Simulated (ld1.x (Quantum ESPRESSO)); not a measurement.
# Logarithmic derivatives: boron (B), TM

B (Z = 5), norm-conserving Troullier–Martins (Kleinman–Bylander form), made with ld1.x (Quantum ESPRESSO) 7.5 (PBE, fully relativistic). Core [He], reference 2s1.5 2p1.5. Waves: 2s (bound): rc 1.50 bohr; 2p (bound): rc 4.10 bohr; 3d channel at 0.5 Ry: rc 3.60 bohr. Local part: the d channel. Core correction: none.

Open shells are filled in proportion to 2j + 1 (rel_dist='average').

The phase is arctan(r·u′/u) with u = r·R(r), unwrapped; energies in Ry, scanned from -3 to 5 Ry. A pole is an energy at which the radial function vanishes at the test radius. The pseudo phase is shifted by a multiple of π to meet the all-electron one at the reference energy, and phase errors are pseudo minus all-electron; the curves can meet again beyond the range given. Levels narrower than the energy grid can be missing from the lists of poles.

```tsv
channel	radius (bohr)	reference energy (Ry)	poles, all-electron	poles, pseudo	unbroken range about the reference energy with phases within 0.05 rad	phase error 1 Ry above the reference energy (rad)
s	4.47	-0.71	-0.68, 1.18, 4.03	-0.68, 1.13, 3.85	below 1.9	-0.047
p1/2	4.47	-0.28	-0.21, 1.34, 3.92	-0.21, 1.58, 4.84	below 0.2	+0.182
p3/2	4.47	-0.28	-0.21, 1.34, 3.92	-0.21, 1.58, 4.84	below 0.2	+0.182
d3/2	4.47	0.50	1.01, 3.10	1.01, 3.23	below 1.7	+0.013
d5/2	4.47	0.50	1.01, 3.10	1.01, 3.23	below 1.7	+0.013
```

Phases in the p1/2 channel:

| E (Ry) | all-electron | pseudo |
| --- | --- | --- |
| -3.00 | 1.440 | 1.440 |
| -2.76 | 1.434 | 1.434 |
| -2.52 | 1.427 | 1.427 |
| -2.28 | 1.419 | 1.419 |
| -2.04 | 1.410 | 1.410 |
| -1.80 | 1.399 | 1.399 |
| -1.56 | 1.385 | 1.385 |
| -1.32 | 1.367 | 1.368 |
| -1.08 | 1.342 | 1.343 |
| -0.84 | 1.303 | 1.304 |
| -0.60 | 1.223 | 1.224 |
| -0.36 | 0.622 | 0.628 |
| -0.12 | -1.741 | -1.736 |
| 0.12 | -1.972 | -1.950 |
| 0.36 | -2.470 | -2.336 |
| 0.60 | -3.929 | -3.608 |
| 0.84 | -4.458 | -4.346 |
| 1.08 | -4.620 | -4.552 |
| 1.32 | -4.706 | -4.647 |
| 1.56 | -4.771 | -4.707 |
| 1.80 | -4.840 | -4.755 |
| 2.04 | -4.942 | -4.801 |
| 2.28 | -5.197 | -4.857 |
| 2.52 | -6.483 | -4.941 |
| 2.76 | -7.467 | -5.121 |
| 3.00 | -7.667 | -5.817 |
| 3.24 | -7.748 | -7.214 |
| 3.48 | -7.796 | -7.570 |
| 3.72 | -7.830 | -7.689 |
| 3.96 | -7.859 | -7.750 |
| 4.20 | -7.885 | -7.789 |
| 4.44 | -7.913 | -7.817 |
| 4.68 | -7.947 | -7.840 |
| 4.92 | -7.995 | -7.861 |

The calculation behind this took 5.8 s of wall time on one thread (processor not recorded).
